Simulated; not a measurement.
Basis sets compared for the cluster Si5Mo2⁺. The state is a doublet with charge 1. Geometry r2SCAN-D4/def2-SVP. The program on 4 threads of Arm Neoverse N1 on a shared host; times are rough, and most runs start from earlier orbitals.

```tsv
atom	x (Å)	y (Å)	z (Å)
Mo1	-1.183	0.596	-0.425
Mo2	0.511	1.565	-1.550
Si3	-1.041	-1.860	-0.668
Si4	1.137	1.071	0.677
Si5	-0.720	0.679	2.002
Si6	0.389	-1.306	1.195
Si7	0.907	-0.745	-1.232
```

In the def2 sets Mo takes a core potential; there is no spin–orbit coupling. At PBE0-D4/def2-SVP, PBE0-D4/def2-TZVP the charge 1 doublet is spin-contaminated (final ⟨S²⟩ up to 0.90, 0.75 for a pure state). The structure comes from a short search, and lower isomers may exist.

```
           level  functions  energy (Eh)  HOMO (eV)  LUMO (eV)  wall time
 PBE-D4/def2-SVP        152   -1582.5279      -8.91      -8.27       14 s
PBE0-D4/def2-SVP        152   -1582.5129      -9.82      -7.62       19 s
```

Q: Estimate the rows for PBE-D4/def2-TZVP (with forces), PBE0-D4/def2-TZVP.

A: 
```json
{"level": "PBE-D4/def2-TZVP (with forces)", "functions": "265", "energy (Eh)": "-1583.0842", "HOMO (eV)": "-8.79", "LUMO (eV)": "-8.15", "wall time": "27 s"}
{"level": "PBE0-D4/def2-TZVP", "functions": "265", "energy (Eh)": "-1583.0662", "HOMO (eV)": "-9.66", "LUMO (eV)": "-7.48", "wall time": "77 s"}
```
